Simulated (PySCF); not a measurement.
Computed structure and properties of [RaCl3]−

System: [RaCl3]− (singlet); start: template (D3h). Method: PySCF 2.14.0, RKS PBE, Ra CRENBL with ECP78, Cl def2-SVP; non-relativistic Hamiltonian with scalar-relativistic core potentials where named; density fitting; no spin-orbit coupling.

Input of the relaxation:

```python
mol = gto.M(atom='''
Ra     0.00000    -0.00000    -0.00000
Cl     2.96668     0.00000    -0.00000
Cl    -1.48334     2.56922     0.00000
Cl    -1.48334    -2.56922     0.00000''',
    basis={'Ra': 'CRENBL', 'Cl': 'def2-SVP'},
    ecp={'Ra': 'CRENBL'},
    charge=-1, spin=0)
mf = dft.RKS(mol, xc='PBE')
mf.grids.atom_grid = (50, 194)
mf = mf.density_fit()  # fitting sets: Ra AutoAux, Cl def2-universal-JKFIT
mf.conv_tol = 1e-08; mf.max_cycle = 55
mf.kernel(dm0)  # dm0: converged density of the start geometry
# quasi-Newton relaxation in Cartesian coordinates to a largest gradient under 0.00045 Eh/bohr, steps kept in the point group
```

Run from Python with OMP_NUM_THREADS=2; the lines above give its settings. Where DIIS fails, smearing, a level shift and second-order steps follow.
It took 9.2 s on 2 threads of Arm Neoverse V1, with other jobs on the host, from the converged density of the start.

Course of the relaxation:

| step | energy above end (eV) | largest force component within the symmetry (eV/Å) |
| --- | --- | --- |
| 0 | 0.0101 | 0.199 |
| 1 | 0.0036 | 0.121 |
| 2 | 0.0000 | 0.007 |
| 3 | 0.0000 | 0.000 |

Relaxed geometry (D3h):

```xyz
4

Ra    0.0000    0.0000    0.0000
Cl    2.9326    0.0000    0.0000
Cl   -1.4663    2.5397    0.0000
Cl   -1.4663   -2.5397    0.0000
```

| contact | Å |
| --- | --- |
| Ra1–Cl2 (Cl) | 2.933 |
| Ra1–Cl3 (Cl) | 2.933 |
| Ra1–Cl4 (Cl) | 2.933 |

On the finer grid (75, 302):

* HOMO: -2.18 eV
* LUMO: 1.43 eV
* Dipole about the centre of mass: 0.00 D
* Set of Mulliken populations of Ra1 outside the core potential: s 2.16, p 6.33, d 0.91
* D3(BJ) dispersion energy (not in the energies): -0.086 eV

```tsv
atom	Mulliken (e)	Löwdin (e)	spin (e)
Ra1	0.61	0.06	0.00
Cl2	-0.54	-0.35	0.00
Cl3	-0.54	-0.35	0.00
Cl4	-0.54	-0.35	0.00
```

No frequency check is given for this geometry.

Taking off one Cl (charge -1, singlet; the rest: singlet) in vacuum, both parts rigid, costs 3.88 eV; the small basis without counterpoise inflates it.

Rigid scan of Cl along the line from its metal:

| distance to Cl2 (Å) | energy (eV) |
| --- | --- |
| 2.63 | 0.365 |
| 2.73 | 0.143 |
| 2.83 | 0.031 |
| 2.93 | 0.000 |
| 3.03 | 0.025 |
| 3.13 | 0.086 |
| 3.33 | 0.278 |
| 3.63 | 0.632 |
| 4.03 | 1.101 |
| 4.53 | 1.600 |

One start shape was tried, so this needn't be the lowest isomer.
